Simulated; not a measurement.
Fl I, configuration [Rn] 5f14 6d10 7s2 7p2 (a chosen configuration; the ground configuration is not known). Method: scalar-relativistic Kohn-Sham, exchange-only PBE, spin-polarised, spherical densities, point nucleus; open shells are filled with parallel spins first (spin-orbit coupling, left out, can overturn this in heavy ions); computed with a radial shooting solver on a logarithmic mesh with Libxc functionals.

X-ray form factor f0, the Fourier transform of the density (f0(0) = 114):

sin(theta)/lambda (1/angstrom)  f0 (electrons)
0.05                                   112.338
0.1                                    108.269
0.15                                   103.152
0.2                                     97.719
0.25                                    92.334
0.3                                     87.199
0.4                                     78.013
0.5                                     70.279
0.6                                     63.748
0.8                                     53.359
1                                       45.589
1.25                                    38.506
1.5                                     33.326
2                                       25.578

Time and hardware: the run behind this took 0.57 s of wall time on one thread of Arm Neoverse N1. The host was shared with other jobs.
